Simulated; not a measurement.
Isoelectronic series with 59 electrons, all held in the configuration [Xe] 4f3 6s2, which need not be the ground one along the series. Calculated with a radial shooting solver on a logarithmic mesh with Libxc functionals: scalar-relativistic Kohn-Sham, BLYP, spin-polarised, spherical densities, point nucleus; open shells are filled with parallel spins first (spin-orbit coupling, left out, can overturn this in heavy ions). Total energies (hartree) and orbital eigenvalues (eV):

| ion | E (hartree) | 4f up | 6s down | 6s up |
|---|---|---|---|---|
| Pr | -9238.1350 | -1.5851 | -3.2291 | -3.3642 |
| Sm3+ | -10425.2476 | -54.6093 | -26.3072 | -26.5008 |
| Tb6+ | -11696.7893 | -130.9851 | -60.0341 | -60.2986 |
| Er9+ | -13054.2488 | -226.1370 | -102.8238 | -103.1527 |
| Lu12+ | -14499.5333 | -338.6305 | -154.1674 | -154.5574 |
| W15+ | -16034.8624 | -467.7459 | -213.8606 | -214.3101 |
| Ir18+ | -17662.7631 | -613.0571 | -281.8421 | -282.3506 |
| Hg21+ | -19386.0935 | -774.2872 | -358.1358 | -358.7033 |
| Rn27+ | -23132.3993 | -1143.788 | -536.0433 | -536.7308 |
| Ac30+ | -25163.2051 | -1351.815 | -637.9654 | -638.7144 |
| U33+ | -27305.2770 | -1575.243 | -748.8119 | -749.6238 |
| Am36+ | -29564.1251 | -1814.005 | -868.8494 | -869.7257 |
| Cf39+ | -31946.1685 | -2068.045 | -998.3973 | -999.3400 |
| Md42+ | -34458.9687 | -2337.314 | -1137.837 | -1138.848 |
| Rf45+ | -37111.5517 | -2621.766 | -1287.627 | -1288.708 |
| Bh48+ | -39914.8647 | -2921.351 | -1448.318 | -1449.472 |
| Ds51+ | -42882.4418 | -3236.020 | -1620.587 | -1621.817 |

Estimate the row of Bi24+.

Answer. E (hartree) -21208.0849; 4f up -951.2440; 6s down -442.8254; 6s up -443.4525.

Time and hardware: 18 timed runs behind this took 0.35 to 0.4 s of wall time each (median 0.39 s), on one thread (processor not recorded).
